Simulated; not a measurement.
`C=CC(=O)OCCCC`, 21 atoms. Total charge 0; spin multiplicity 1. Hardware: A = 5 threads of an AMD EPYC 7R13 on a shared host and a share of an NVIDIA H100 80 GB; B = 5 threads of an AMD EPYC 7R13 on a shared host. Correlated methods freeze the cores. Open-shell runs search over several starts.

Problem. Give the basis size and wall time and peak host memory of each of these runs. UKS B3LYP-D4/def2-TZVPP energy of the cation [A]; UHF-CCSD(T)/def2-TZVPP energy of the cation [A]; RKS PBE0-D4/def2-TZVP relaxation (9 steps) [A]; RHF-CCSD(T)/def2-TZVPP energy [A]; UKS PBE-D4/def2-TZVPP energy of the cation [A]; RKS ωB97M-V/def2-QZVPP energy [A]; RKS B3LYP-D4/def2-TZVPP energy and forces [A]; RKS PBE0-D4/def2-SVP energy [B]; RKS PBE-D4/def2-TZVPP energy and forces [A]; UKS ωB97X-V/def2-TZVPP energy of the cation [A]; RHF-MP2/def2-QZVPP energy [A]; UKS ωB97M-V/def2-TZVPP energy of the cation [A]. (Estimate.)

Solution. The program gave: Other jobs shared the machine, so times are rough.

| level | job | functions | wall time | peak host memory (GiB) |
| --- | --- | --- | --- | --- |
| RKS B3LYP-D4/def2-TZVPP | energy and forces [A] | 447 | 4.9 s | 0.96 |
| RKS PBE0-D4/def2-SVP | energy [B] | 186 | 6 s | 0.96 |
| RKS PBE-D4/def2-TZVPP | energy and forces [A] | 447 | 9.5 s | 0.93 |
| RHF-MP2/def2-QZVPP | energy [A] | 873 | 12 s | 1.6 |
| RKS ωB97M-V/def2-QZVPP | energy [A] | 873 | 20 s | 1.5 |
| UKS ωB97X-V/def2-TZVPP | energy of the cation [A] | 447 | 26 s | 1.3 |
| RHF-CCSD(T)/def2-TZVPP | energy [A] | 447 | 26 s | 0.96 |
| UKS ωB97M-V/def2-TZVPP | energy of the cation [A] | 447 | 26 s | 1.4 |
| UKS B3LYP-D4/def2-TZVPP | energy of the cation [A] | 447 | 34 s | 1.1 |
| RKS PBE0-D4/def2-TZVP | relaxation (9 steps) [A] | 351 | 37 s | 0.98 |
| UKS PBE-D4/def2-TZVPP | energy of the cation [A] | 447 | 39 s | 1.1 |
| UHF-CCSD(T)/def2-TZVPP | energy of the cation [A] | 447 | 7.1 min | 4.2 |

B3LYP here is the variant with VWN-RPA as its local correlation; programs differ in this.
